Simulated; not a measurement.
Start from `CC(C)NC(C)(C)C` and change one atom or group to get `CC(C)(C)[NH][Sn]([CH3])([CH3])[Cl]`.

PBE0-D4/def2-TZVP geometries, multiplicity 1. Each molecule was computed in one conformer, which needn't be the lowest.

Elements past krypton have def2 core potentials.

```json
{"property": "HOMO–LUMO gap (ωB97M-V/def2-TZVPP) / eV", "`CC(C)NC(C)(C)C`": "10.83"}
{"property": "HOMO–LUMO gap (PBE/def2-TZVPP) / eV", "`CC(C)NC(C)(C)C`": "4.88"}
{"property": "LUMO energy (ωB97M-V/def2-TZVPP) / eV", "`CC(C)NC(C)(C)C`": "2.37"}
{"property": "HOMO–LUMO gap (B3LYP/def2-TZVPP) / eV", "`CC(C)NC(C)(C)C`": "6.51"}
{"property": "size of the dipole moment (B3LYP/def2-TZVPP) / D", "`CC(C)NC(C)(C)C`": "0.63"}
{"property": "HOMO energy (B3LYP/def2-TZVPP) / eV", "`CC(C)NC(C)(C)C`": "-5.87"}
```

(1) What does the change do to each property? (Best estimate.)

Answers

(1) The calculation gave: 
| property | `CC(C)(C)[NH][Sn]([CH3])([CH3])[Cl]` | shift |
| --- | --- | --- |
| HOMO–LUMO gap (ωB97M-V/def2-TZVPP) / eV | 10.50 | -0.33 |
| HOMO–LUMO gap (PBE/def2-TZVPP) / eV | 4.32 | -0.56 |
| LUMO energy (ωB97M-V/def2-TZVPP) / eV | 1.52 | -0.85 |
| HOMO–LUMO gap (B3LYP/def2-TZVPP) / eV | 6.03 | -0.48 |
| size of the dipole moment (B3LYP/def2-TZVPP) / D | 2.63 | 2.00 |
| HOMO energy (B3LYP/def2-TZVPP) / eV | -6.43 | -0.56 |

With PBE0 the HOMO falls by 0.56 eV and the LUMO falls by 1.04 eV, so the gap narrows by about 0.48 eV. PBE moves the HOMO by -0.62 eV and ωB97M-V by -0.51 eV. Dipoles are sizes alone; their direction can turn.

B3LYP here is the variant with VWN-RPA as its local correlation; programs differ in this.

Positive LUMOs are unbound, so they and the gaps depend on the basis.

Wall times of runs on species here (25 atoms): PBE0-D4/def2-TZVPP single point (2 runs), 4 to 6.5 s each; B97M-V/def2-TZVPP single point (2 runs), 4.9 to 7.5 s each; wB97M-V/def2-TZVPP single point (2 runs), 6 to 17 s each; PBE0-D4/def2-TZVP relaxation (2 runs), 13 to 45 s each. They ran on one NVIDIA H100 GPU, with 6 threads (processor not recorded). Some GPUs were shared, and the program was a development build.
